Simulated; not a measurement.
Mulliken charges of `[AsH2]/C=C1/CO1` from r2SCAN/def2-TZVPP (PBE0-D4/def2-TZVP geometry).

| atom | x (Å) | y (Å) | z (Å) | charge (e) |
| --- | --- | --- | --- | --- |
| As1 | 0.006 | -2.031 | 0.991 | 0.144 |
| C2 | -0.581 | -0.345 | 0.237 | -0.261 |
| C3 | 0.293 | 0.495 | -0.277 | 0.184 |
| C4 | 0.747 | 1.692 | -0.917 | 0.042 |
| O5 | 1.616 | 0.594 | -0.484 | -0.290 |
| H6 | -0.839 | -1.925 | 2.257 | -0.035 |
| H7 | -1.066 | -2.876 | 0.309 | -0.035 |
| H8 | -1.625 | -0.061 | 0.224 | 0.096 |
| H9 | 0.666 | 1.800 | -1.994 | 0.078 |
| H10 | 0.864 | 2.606 | -0.343 | 0.078 |

Problem. By hand: the dipole of these point charges (1 e Å = 4.8032 D).

Solution. Σ q r = (-0.201, 0.293, -0.119) e Å, of length 0.375 e Å = 1.80 D.

Problem. How does the dipole of the full density compare? (An estimate is asked.)

Solution. Computed: (-0.255, 0.401, -0.166) e Å, 2.42 D; the point charges give 0.74 times that, at 2° from its direction.

Point charges leave out the atoms' own dipoles, such as those of lone pairs, and Mulliken's split depends on the basis, so the two needn't agree.

Wall-clock times of runs on this molecule (10 atoms): PBE0-D4/def2-TZVPP single point, 3 s; PBE0-D4/def2-TZVP relaxation, 29 s; PBE0-D4/def2-TZVP vibrational analysis, 2.6 min. They ran on 4 threads (processor not recorded). The program was a development build.
